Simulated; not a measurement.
A nudged elastic band was laid between two geometries of CH5Ga (7 atoms, charge 0, multiplicity 1).

Computed with RKS BHLYP-D4/def2-SVP.

```
movable images  : 9
climbing image  : yes
spring          : 5.0 eV/Å²
optimiser       : quadratic models (default)
start path      : through a guess of the saddle point
force threshold : 0.05 eV/Å
iteration limit : 60
end points      : relaxed
```

Image 0:

```xyz
7
Properties=species:S:1:pos:R:3
Ga 0.565 0.041 -0.001
C 1.096 -0.039 1.894
H 0.250 -0.197 2.565
H 1.818 -0.848 2.046
H 1.600 0.890 2.180
H 1.660 0.266 -1.104
H -0.932 -0.114 -0.443
```

Image 10:

```xyz
7
Properties=species:S:1:pos:R:3
Ga -0.468 0.765 -0.986
C 1.610 -0.128 1.629
H 0.621 -0.555 1.442
H 2.061 -0.647 2.476
H 1.515 0.935 1.865
H 2.248 -0.249 0.751
H -1.529 -0.121 -0.040
```

(1) What changes between the two ends?

(2) What energy profile does the band end with?

(3) What is the geometry of the highest image?

The band took 16 iterations and of the order of 3 core-minutes.

Answers

(1) Bonds broken: Ga1–C2, Ga1–H6. Bonds formed: C2–H6. CH5Ga becomes CH4 + GaH.

(2) The run converged. The highest image is number 4 of 0 to 10, 296.7 kJ/mol above the first end and 258.8 kJ/mol above the last; the last end lies 37.9 kJ/mol above the first. Neighbouring images differ by up to 2.0 eV, so the band resolves the path poorly. A vibrational analysis at the climbing image gives one clearly imaginary mode, 1363i cm⁻¹: a first-order saddle point. The orbitals stay closed-shell, which can raise the energy where a bond breaks towards radicals; this wasn't checked here.

| image | path coordinate (Å) | energy (kJ/mol) | Ga1–C2 (Å) | Ga1–H6 (Å) | C2–H6 (Å) |
| --- | --- | --- | --- | --- | --- |
| 0 | 0.00 | 0.0 | 1.97 | 1.57 | 3.07 |
| 1 | 0.69 | 0.0 | 1.97 | 1.57 | 3.08 |
| 2 | 1.39 | 3.6 | 1.96 | 1.56 | 2.96 |
| 3 | 2.08 | 108.2 | 1.98 | 1.51 | 2.37 |
| 4 | 2.77 | 296.7 | 2.32 | 1.54 | 1.77 |
| 5 | 3.25 | 165.2 | 2.51 | 1.76 | 1.30 |
| 6 | 3.73 | 51.7 | 2.94 | 2.17 | 1.10 |
| 7 | 4.20 | 39.4 | 3.37 | 2.68 | 1.09 |
| 8 | 4.68 | 38.7 | 3.51 | 3.01 | 1.09 |
| 9 | 5.16 | 38.4 | 3.50 | 3.16 | 1.09 |
| 10 | 5.64 | 37.9 | 3.46 | 3.38 | 1.09 |

(3) 
```xyz
7
Properties=species:S:1:pos:R:3:forces:R:3
Ga 0.386 -0.055 -0.515 0.00 0.00 0.00
C 1.186 -0.020 1.661 0.00 0.01 0.01
H 0.462 -0.651 2.184 0.00 0.00 0.00
H 2.199 -0.341 1.907 0.00 0.00 0.00
H 1.055 1.030 1.937 0.00 0.00 0.00
H 1.765 -0.459 0.048 0.00 0.00 0.00
H -0.997 0.496 -0.084 0.00 0.00 0.00
```

Time of the run: 3.1 min on 1 thread of Intel(R) Xeon(R) 6975P-C (Granite Rapids), on a shared host, peak memory 0.15 GiB.
